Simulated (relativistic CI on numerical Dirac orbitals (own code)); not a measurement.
Forbidden lines of Ra VIII

Computed by Dirac-Coulomb-Breit CI, KLI orbitals optimised for each configuration, a model potential for QED, unscaled Slater integrals (own radial code, finite nucleus).

Configurations in the expansion (outside the closed core [Xe] 4f14): 5d10 6s2 6p, 5d10 6s 6p2, 5d10 6s2 6d, 5d10 6s2 5f, 5d10 6p3, 5d10 6s 6p 6d, 5d10 6s2 6f, 5d10 6s2 7s, 5d10 6s2 6g, 5d10 6s 6p 5f, 5d10 6s2 7p, 5d10 6s 6p 6f, 5d10 6s 5f2, 5d10 6p2 5f, 5d9 6s2 6p 5f, 5d10 6p2 6d, 5d10 6s2 7d, 5d10 6s 6p 6g, 5d10 6s 6p 7s, 5d10 6s2 5g, 5d10 6s2 8s, 5d10 6s 6d2, 5d10 6p2 7s, 5d10 6s2 8p, 5d10 6s 6d 7s, 5d9 6s2 6p2, 5d10 6s 6p 7p, 5d10 6s 7s2, 5d10 6s2 8d, 5d10 6p 5f2, 5d10 5f2 6d, 5d10 5f3, 5d10 5f2 6f, 5d10 5f2 7s, 5d10 6p 6d2, 5d10 6d3, 5d10 5f 6d2, 5d10 6d2 6f, 5d10 6d2 7s, 5d10 6s 5f 6d, 5d10 6s 5f 7s, 5d10 5f 6d 7s, 5d10 6p 6f2, 5d10 6d 6f2, 5d10 5f 6f2, 5d10 6f3, 5d10 6f2 7s. Double excitations out of closed p, d and f shells are left out; levels of such configurations are missing from the list, as are those of other unlisted configurations, and high levels can miss mixing partners. These lack a partner that the ground configuration has and come out too high: 5d9 6s2 6p 5f, 5d9 6s2 6p2, 5d10 6s2 6g, 5d10 6s2 7p, 5d10 6s2 7d.

| λ vac (Å) | Lower | Upper | Type | A (s⁻¹) | log gf |
| --- | --- | --- | --- | --- | --- |
| 298.42 | 5d10 6s 6p 5f 4G_11/2 [30] | 5d9 6s2 6p 5f 4I_15/2 [395] | E2 | 1.15e+05 | -4.61 |
| 303.73 | 5d10 6s 6p 5f 4G_9/2 [20] | 5d9 6s2 6p 5f 4I_13/2 [302] | E2 | 1.07e+05 | -4.69 |
| 306.17 | 5d10 6s 6p 5f 2F_7/2 [18] | 5d9 6s2 6p 5f 2I_11/2 [288] | E2 | 7.65e+04 | -4.89 |
| 452.18 | 5d10 6s 6p 5f 4G_7/2 [17] | 5d10 6s 5f2 2I_11/2 [133] | E2 | 7.64e+03 | -5.55 |
| 474.51 | 5d10 6s 6p 5f 4G_9/2 [20] | 5d10 6s 5f2 2I_13/2 [132] | E2 | 2.05e+04 | -5.01 |
| 476.12 | 5d10 6s 6p2 4P_3/2 [4] | 5d10 6s 6p 5f 4D_1/2 [34] | E2 | 6.36e+04 | -5.36 |
| 502.12 | 5d10 6s2 6p 2P°_1/2 [1] | 5d10 6s2 5f 2F°_5/2 [7] | E2 | 4.90e+04 | -4.95 |
| 503.63 | 5d10 6s 6p 5f 2G_7/2 [23] | 5d10 6s 5f2 2I_11/2 [133] | E2 | 2.45e+04 | -4.95 |
| 506.66 | 5d10 6s 6p 5f 4G_7/2 [17] | 5d10 6s 5f2 4H_11/2 [91] | E2 | 6.78e+03 | -5.50 |
| 512.34 | 5d10 6s 6p 5f 2G_7/2 [23] | 5d10 6s 5f2 2H_11/2 [125] | E2 | 1.11e+04 | -5.28 |
| 525.42 | 5d10 6s 6p 5f 2F_7/2 [18] | 5d10 6s 5f2 4H_11/2 [91] | E2 | 4.72e+03 | -5.63 |
| 530.44 | 5d10 6s 6p 5f 4G_9/2 [20] | 5d10 6s 5f2 4H_13/2 [94] | E2 | 9.44e+03 | -5.25 |
| 534.76 | 5d10 6s 6p 5f 4G_9/2 [20] | 5d10 6s 5f2 4H_11/2 [91] | E2 | 3.03e+04 | -4.81 |
| 654.11 | 5d10 6s 6p 5f 2F_7/2 [35] | 5d10 6s 5f2 2I_11/2 [133] | E2 | 5.55e+03 | -5.37 |
| 707.38 | 5d10 6s 6p 5f 2G_9/2 [42] | 5d10 6s 5f2 2I_13/2 [132] | E2 | 1.90e+04 | -4.70 |
| 715.90 | 5d10 6s 6p 5f 4F_9/2 [28] | 5d10 6s 5f2 4H_13/2 [94] | E2 | 1.06e+04 | -4.94 |
| 725.97 | 5d10 6s 6p 5f 4F_7/2 [29] | 5d10 6s 5f2 4H_11/2 [91] | E2 | 8.26e+03 | -5.11 |
| 729.49 | 5d10 6s 6p 5f 4G_11/2 [30] | 5d10 6s 5f2 4H_13/2 [94] | E2 | 1.05e+04 | -4.93 |
| 830.41 | 5d10 6s 6p 5f 2F_7/2 [49] | 5d10 6s 5f2 2I_11/2 [133] | E2 | 4.72e+03 | -5.23 |
| 1575.0 | 5d10 6s2 6p 2P°_1/2 [1] | 5d10 6s2 6p 2P°_3/2 [2] | M1 | 2.20e+03 | -5.49 |

Terms are leading LS components. Brackets give the number of a level in order of energy, since labels repeat. The list gives strong lines, with weight on those to low levels, among the lowest 400 of 1495 levels, so that lines to higher ones, which can be the strongest, are missing. Levels whose partners in the same complex of configurations lie outside the list can be far off, and so can their lines. Rates are taken at the computed energies, electric ones in the length gauge.

At this charge configurations can still be misplaced by up to about 7 % of their energy. Levels and lines within the n = 5 or 6 shells can be off by up to 10 % or somewhat more, and those that change n by about 2 %, since core polarisation is missing. Levels that differ in their count of f electrons can be misplaced by several ten thousand cm⁻¹, since the correlation energy of f electrons is missing or only estimated; rates across such gaps can be off by orders of magnitude.

LS names give the leading component of a level, which can be under half, so a name can repeat, a term be missing and a line seem to break the LS rules.

Run time: the run behind this took 3.6 s of wall time on one thread of AMD EPYC 9R45 (Zen 5). The host was shared with other jobs, which can slow a run.
